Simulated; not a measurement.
All-electron atom: Be III in [He] (the NIST ground configuration). All-electron calculation, Dirac Kohn-Sham, Wu-Cohen GGA, spin-unpolarised, spherical densities, point nucleus. Program: a radial shooting solver on a logarithmic mesh with Libxc functionals.

Radial electron density D(r) = 4 pi r^2 rho(r):

```
   r/bohr * D(r) (the largest magnitude, 3.86, reaches the edge; | marks zero)
  0.02169 | *
   0.0233 |  *
  0.02525 |  *
  0.02735 |   *
  0.02963 |   *
  0.03184 |    *
  0.03449 |     *
  0.03736 |     *
  0.04015 |      *
  0.04349 |       *
  0.04712 |        *
  0.05063 |          *
  0.05485 |           *
  0.05942 |             *
  0.06386 |              *
  0.06917 |                *
  0.07494 |                  *
  0.08053 |                    *
  0.08724 |                      *
   0.0945 |                         *
   0.1016 |                           *
     0.11 |                              *
   0.1192 |                                 *
   0.1281 |                                    *
   0.1387 |                                       *
   0.1503 |                                          *
   0.1628 |                                            *
    0.175 |                                               *
   0.1895 |                                                 *
   0.2053 |                                                   *
   0.2207 |                                                    *
    0.239 |                                                     *
    0.259 |                                                      *
   0.2783 |                                                      *
   0.3015 |                                                     *
   0.3266 |                                                    *
   0.3509 |                                                  *
   0.3802 |                                               *
   0.4118 |                                            *
   0.4426 |                                        *
   0.4794 |                                    *
   0.5194 |                                *
   0.5582 |                            *
   0.6046 |                       *
    0.655 |                   *
   0.7039 |               *
   0.7625 |            *
    0.826 |         *
   0.8948 |      *
   0.9616 |    *
    1.042 |   *
    1.128 | *
    1.213 | *
    1.314 |*
    1.423 |*
    1.529 *
    1.657 *
```

D(r) has 1 maximum, at r = 0.265 bohr.

The calculation behind this took 0.04 s of wall time on one thread (processor not recorded).
